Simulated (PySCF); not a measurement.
CH4BCl2FO (SMILES CO.FB(Cl)Cl), singlet, at a GFN2-xTB geometry. Base run: M062X/6-31G run with PySCF.

The PySCF input:
```python
from pyscf import gto, scf, dft, solvent

mol = gto.M(
    atom='''
B     0.416223    0.316110   -0.062505
F     1.711518    0.613408   -0.263843
Cl   -0.310408    0.987830    1.427367
Cl   -0.592819    0.444922   -1.576719
C    -0.710863   -2.047100    0.428321
O     0.524947   -1.354184    0.216042
H    -1.374886   -1.934542   -0.429782
H    -1.172884   -1.596646    1.305059
H    -0.493210   -3.097092    0.617104
H     0.976653   -1.713653   -0.564554
''',
    basis='6-31g',
    charge=0,
    spin=0,
    verbose=4,
)

mf = dft.RKS(mol)
mf.xc = 'm062x'
mf.kernel()
```

Variants of this job, named by their change:

| change | ΔE vs base (kJ/mol) | dipole (D) | HOMO-LUMO gap (eV) |
|---|---|---|---|
| base | 0.00 | 6.14 | 11.09 |
| model = IEF-PCM; solvent = 2-propanol; lebedev_order = 11 | -50.3 | 7.04 | 12.50 |
| model = IEF-PCM; solvent = 2-propanol; vdw_scale = 1.1 | -64.7 | 7.18 | 12.76 |
| model = IEF-PCM; solvent = acetonitrile | -53.6 | 7.10 | 12.59 |
| model = SS(V)PE; solvent = 2-propanol | -50.6 | 7.04 | 12.51 |
| model = IEF-PCM; solvent = 2-propanol; vdw_scale = 1.0 | -83.4 | 7.30 | 12.99 |
| model = C-PCM; solvent = 2-propanol | -52.8 | 7.08 | 12.57 |
| model = COSMO; solvent = 2-propanol | -51.3 | 7.06 | 12.53 |
| model = IEF-PCM; solvent = 2-propanol; vdw_scale = 1.4 | -34.5 | 6.85 | 12.15 |
| model = ddCOSMO; solvent = 2-propanol | -40.4 | 6.95 | 12.30 |
| model = IEF-PCM; solvent = n-hexane | -20.31 | 6.51 | 11.67 |
| model = IEF-PCM; solvent = 2-propanol; lebedev_order = 41 | -51.8 | 7.07 | 12.54 |

The base is the gas phase, so ΔE is the electrostatic part of solvation at a fixed geometry, without cavity and dispersion terms.
